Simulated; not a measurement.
A geometry optimisation was started from the structure below. CHF2, start shape: trigonal planar.

```xyz
4

C      0.0664     0.0000     0.0000
H      1.1588     0.0000     0.0000
F     -0.6126     1.1759     0.0000
F     -0.6126    -1.1759     0.0000
```
Charge 0, spin multiplicity 2.

Question: Does this structure survive relaxation with PBE/def2-TZVP, unrestricted as run, and what comes out?

Answer: After 4 energy evaluations the energy has fallen by 1.63 kcal/mol and the intended bonds are there, in a shape that is trigonal planar. The end point (C2v): first-order saddle, 876i cm⁻¹. The lowest imaginary mode moves mainly H2. The symmetry of the start probably held the run here.
Pushed off the saddle, the structure relaxes by a further 6.20 kcal/mol and now the bonds are those of the previous point, in a shape that is pyramidal, angles summing to 339° (now against before: sorted bond angles differing by up to 9°). The end point (Cs): minimum.

Final distances C1–H2 1.099 Å, C1–F3 1.339 Å, C1–F4 1.339 Å; angles at C1 111, 114, 114°.

At the end point <S²> = 0.75. Bonds are judged by distance (1.2 times the sum of covalent radii, 1.32 for bridging hydrogen, 1.5 where pieces are held stiffly; atoms across a flat four-ring of two O, N, S or halogen bridges, and doubly bridged s-block atoms, are not joined).
